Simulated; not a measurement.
The numbers below are computed, except where a source is named.
Numerical settings for the neptunium ion Np18+, [Xe] 4f14 5d7. Code: a radial shooting solver on a logarithmic mesh with Libxc functionals. Model: Dirac Kohn-Sham, PBE, spin-unpolarised, spherical densities, point nucleus; open shells fill j = l - 1/2 first. The defaults (mesh step 0.008 in ln r, mesh end at 40 bohr or more with all orbitals vanishing there, Anderson mixing 0.5 over 9 steps, a residual threshold with the energy settled to 1e-9 hartree or 1e-11 of itself, here a cap of 87 iterations) give E = -28776.454 hartree and 5d5/2 at -424.57 eV in 15 iterations. Run on one thread of a shared host, so times are rough (Arm Neoverse V2): 0.16 s of CPU time, 0.16 s wall, 15 iterations on 2476 mesh points. Changes against that run (0 stands for a change within the tolerance of the run):

[
 {"setting": "mesh step in ln r 0.08", "iterations": "4", "converged": "no", "E (mhartree)": "diverged", "e(5d5/2) (meV)": "-", "CPU (s)": "0.01"},
 {"setting": "mesh step in ln r 0.005", "iterations": "15", "converged": "yes", "E (mhartree)": "0", "e(5d5/2) (meV)": "0", "CPU (s)": "0.25"},
 {"setting": "mesh step in ln r 0.12", "iterations": "4", "converged": "no", "E (mhartree)": "diverged", "e(5d5/2) (meV)": "-", "CPU (s)": "0.01"},
 {"setting": "residual threshold 0.01", "iterations": "9", "converged": "yes", "E (mhartree)": "0", "e(5d5/2) (meV)": "+2.48", "CPU (s)": "0.12"},
 {"setting": "residual threshold 0.1", "iterations": "9", "converged": "yes", "E (mhartree)": "0", "e(5d5/2) (meV)": "+2.48", "CPU (s)": "0.12"},
 {"setting": "mixing 0.2", "iterations": "15", "converged": "yes", "E (mhartree)": "0", "e(5d5/2) (meV)": "0", "CPU (s)": "0.16"},
 {"setting": "linear mixing, mixing 0.5", "iterations": "31", "converged": "yes", "E (mhartree)": "0", "e(5d5/2) (meV)": "0", "CPU (s)": "0.27"},
 {"setting": "linear mixing, mixing 1", "iterations": "65", "converged": "yes", "E (mhartree)": "0", "e(5d5/2) (meV)": "0", "CPU (s)": "0.58"},
 {"setting": "mixing history 2", "iterations": "17", "converged": "yes", "E (mhartree)": "0", "e(5d5/2) (meV)": "0", "CPU (s)": "0.17"},
 {"setting": "iteration cap 8", "iterations": "8", "converged": "no", "E (mhartree)": "0", "e(5d5/2) (meV)": "+2.48", "CPU (s)": "0.1"}
]

No run marked as converged misses the energy by more than 1 mhartree. A mesh that ends early acts as a hard wall.
